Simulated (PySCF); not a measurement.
Members of one series of related molecules.

All values: B3LYP/def2-SVPD (PySCF) at PBE0-D3(BJ)/def2-SVP geometries, gas phase, one conformer each. Core orbitals are frozen in the response; Δα² is half the sum of the squared differences of the principal polarisabilities. Atoms past krypton carry effective core potentials. The calculation is non-relativistic apart from the core potentials, for germanium too.

Problem. Rank by polarisability anisotropy Δα, highest first.
A. WCp(GeH3)(CO)3 (`[O+]#[C-]->[W+]1234([GeH3])(<-[C-]#[O+])(<-[C-]#[O+])<-[cH]5[cH]->1[cH]->2[cH-]->3[cH]->45`)
B. WCp(SnMe3)(CO)3 (`[CH3][Sn]([CH3])([CH3])[W+]1234(<-[C-]#[O+])(<-[C-]#[O+])(<-[C-]#[O+])<-[cH]5[cH]->1[cH]->2[cH-]->3[cH]->45`)
C. WCp(CF3)(CO)3 (`[O+]#[C-]->[W+]1234(<-[C-]#[O+])(<-[C-]#[O+])(<-[cH]5[cH]->1[cH]->2[cH-]->3[cH]->45)[C](F)(F)F`)

Solution. B (4.99 Å³), A (3.06 Å³), C (1.55 Å³).

All values together:

```
                                                                                                     SMILES      formula  μ (D)  HOMO (eV)  LUMO (eV)  α (Å³)  Δα (Å³)  electrons  α per electron (Å³)
                 [O+]#[C-]->[W+]1234([GeH3])(<-[C-]#[O+])(<-[C-]#[O+])<-[cH]5[cH]->1[cH]->2[cH-]->3[cH]->45    C8H8GeO3W   4.91      -6.42      -1.71   25.43     3.06        186                0.137
               C[C](=O)[W+]1234(<-[C-]#[O+])(<-[C-]#[O+])(<-[C-]#[O+])<-[cH]5[cH]->1[cH]->2[cH-]->3[cH]->45     C10H8O4W   3.06      -6.24      -1.77   24.86     3.21        174                0.143
             [O+]#[C-]->[W+]1234(<-[C-]#[O+])(<-[C-]#[O+])(<-[cH]5[cH]->1[cH]->2[cH-]->3[cH]->45)[C](F)(F)F    C9H5F3O3W   5.65      -6.65      -2.23   22.38     1.55        184                0.122
[CH3][Sn]([CH3])([CH3])[W+]1234(<-[C-]#[O+])(<-[C-]#[O+])(<-[C-]#[O+])<-[cH]5[cH]->1[cH]->2[cH-]->3[cH]->45  C11H14O3SnW   4.51      -6.24      -1.44   32.17     4.99        228                0.141
```

Conformers: `[O+]#[C-]->[W+]1234([GeH3])(<-[C-]#[O+])(<-[C-]#[O+])<-[cH]5[cH]->1[cH]->2[cH-]->3[cH]->45` (singlet state); `C[C](=O)[W+]1234(<-[C-]#[O+])(<-[C-]#[O+])(<-[C-]#[O+])<-[cH]5[cH]->1[cH]->2[cH-]->3[cH]->45` (singlet state); `[O+]#[C-]->[W+]1234(<-[C-]#[O+])(<-[C-]#[O+])(<-[cH]5[cH]->1[cH]->2[cH-]->3[cH]->45)[C](F)(F)F` (singlet state); `[CH3][Sn]([CH3])([CH3])[W+]1234(<-[C-]#[O+])(<-[C-]#[O+])(<-[C-]#[O+])<-[cH]5[cH]->1[cH]->2[cH-]->3[cH]->45` (singlet state).

Time and hardware: 4 timed runs behind this (TDDFT B3LYP/def2-SVPD; inputs of 21 to 30 atoms) took 2.1 to 5.2 min of wall time each, on 2 threads of various AMD EPYC and Intel Xeon processors. The hosts were shared with other jobs, which can slow a run.
